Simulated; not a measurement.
Reaction (ligand exchange at the Si–C bond): `C=CC[SiH2]F` + `N[Si](O)(O)F` → `O[Si](O)(F)N[SiH2]F` + `C=CC`

Computed with an electronic-structure code on PBE0-D4/def2-TZVP structures; ΔE is electronic, products minus reactants. CCSD(T)/CBS adds triple-zeta CCSD(T) − MP2 to the extrapolated MP2 energy (def2 sets, frozen cores). Functionals use def2-TZVPP. B3LYP here is the variant with VWN-RPA as its local correlation; programs differ in this. One conformer a species, not always the lowest.

`C=CC[SiH2]F`:

```xyz
12

C     0.959    0.912    1.479
C     0.059    0.006    1.114
C    -0.880    0.141   -0.038
Si   -0.113   -0.722   -1.509
F    -1.166   -0.801   -2.717
H     1.636    0.732    2.305
H     1.042    1.868    0.971
H     0.021   -0.938    1.654
H    -1.048    1.190   -0.296
H    -1.851   -0.314    0.180
H     0.272   -2.112   -1.158
H     1.068    0.037   -1.986
```

`N[Si](O)(O)F`:

Z-matrix (Å, degrees):
```
Si
O 1 1.629
O 1 1.629 2 115.7
N 1 1.687 2 105.4 3 -122.6
F 1 1.593 2 107.5 3 113.5
H 2 0.958 1 117.1 3 -81.2
H 3 0.958 1 116.2 2 -64.5
H 4 1.005 1 121.5 2 171.4
H 4 1.006 1 120.8 2 -36.3
```

`O[Si](O)(F)N[SiH2]F`:

Cartesian coordinates in Å:
```
O -0.319 2.097 1.153
Si -0.384 1.025 -0.060
O -0.041 1.854 -1.419
F -1.830 0.377 -0.202
N 0.645 -0.289 0.276
Si 0.305 -1.967 0.326
F 0.309 -2.606 -1.142
H -0.555 3.004 0.952
H -0.100 1.392 -2.257
H 1.617 -0.045 0.409
H 1.390 -2.633 1.081
H -1.038 -2.207 0.884
```

`C=CC`:

```xyz
9

C     0.687    0.152   -1.193
C     0.531   -0.056    0.106
C    -0.778   -0.082    0.818
H    -0.164    0.325   -1.845
H     1.668    0.159   -1.653
H     1.414   -0.224    0.719
H    -0.937   -1.047    1.311
H    -0.812    0.679    1.604
H    -1.609    0.094    0.133
```

| level | ΔE (kJ/mol) |
| --- | --- |
| B3LYP-D4 | -77.1 |
| ωB97X-V | -74.8 |
| PBE0 | -70.0 |
| B3LYP | -75.9 |

(1) What does CCSD(T)/CBS give? (An estimate is asked.)

Largest T1 diagnostic among the species: 0.011.

Results:

(1) Computed: -75.4 kJ/mol. The listed levels differ from it by -1.7, 0.6, 5.4, -0.5 kJ/mol.

In def2-TZVPP, CCSD(T) changes the Hartree–Fock value by +9.9 kJ/mol (the triples alone add +1.2 kJ/mol) and MP2 changes it by +10.9 kJ/mol.

CCSD(T)/CBS has its own doubt, a few kJ/mol and more with outer-core shells, so smaller differences from it don't rank the levels.

Wall times of runs on species here (9 to 12 atoms): PBE0-D4/def2-TZVPP single point (4 runs), 1.1 to 12 s each on 2 to 4 threads, plus one NVIDIA H100 GPU for one of the runs; wB97X-V/def2-TZVPP single point (4 runs), 2.6 to 17 s each on 2 to 4 threads, plus one NVIDIA H100 GPU for one of the runs; PBE0-D4/def2-TZVP relaxation (4 runs), 7.5 s to 2.4 min each on 2 to 4 threads, plus one NVIDIA H100 GPU for 2 of the runs; PBE0-D4/def2-TZVP vibrational analysis (3 runs), 38 to 81 s each on 2 to 4 threads, plus one NVIDIA H100 GPU for one of the runs. They ran on AMD EPYC 7R13 or Intel Xeon 6975P-C (where recorded). Some hosts and some GPUs were shared, so the times are rough. The program was a development build.
